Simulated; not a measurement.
Computed with an electronic-structure code on PBE0-D4/def2-TZVP structures; ΔE is electronic, products minus reactants. CCSD(T)/CBS is the MP2 limit (def2-TZVPP, def2-QZVPP) plus CCSD(T) − MP2 in def2-TZVPP, frozen cores. Functionals use def2-TZVPP. B3LYP here is the variant with VWN-RPA as its local correlation; programs differ in this. Each species was taken in one conformer, which may not be the lowest.

Consider the redistribution: `N[Si@@H](F)O[Si@@H](N)F` + `N[SiH2]C[SiH](N)F` → `N[Si@H](F)C[Si@@H](N)F` + `N[SiH2]O[SiH](N)F`.

```tsv
level	ΔE (eV)
ωB97M-V	-0.03
B3LYP	0.03
CCSD/def2-TZVPP	0.02
HF/def2-QZVPP	0.08
```

What does CCSD(T)/CBS give? (Best estimate.)

The calculation gave: 0.00 eV. The listed levels differ from it by -0.03, 0.03, 0.02, 0.08 eV.

Largest T1 diagnostic among the species: 0.011.

In def2-TZVPP, CCSD(T) changes the Hartree–Fock value by −0.07 eV (the triples alone add −0.01 eV) and MP2 changes it by −0.07 eV. The D4 term adds −0.04 eV with B3LYP and −0.02 eV with PBE0; it sums over pairs of atoms, weighted by their polarisabilities, and B3LYP, whose exchange is more repulsive, gets the larger term.

CCSD(T)/CBS has its own doubt, a few kJ/mol and more with outer-core shells, so smaller differences from it don't rank the levels.

Wall times of runs on species here (13 to 15 atoms): MP2/def2-QZVPP single point (4 runs), 4.3 to 36 s each; PBE0-D4/def2-TZVP relaxation (4 runs), 20 s to 2.7 min each. They ran on one NVIDIA H100 GPU, with 2 threads of AMD EPYC 7R13 (where recorded). Some hosts and some GPUs were shared, so the times are rough. The program was a development build.
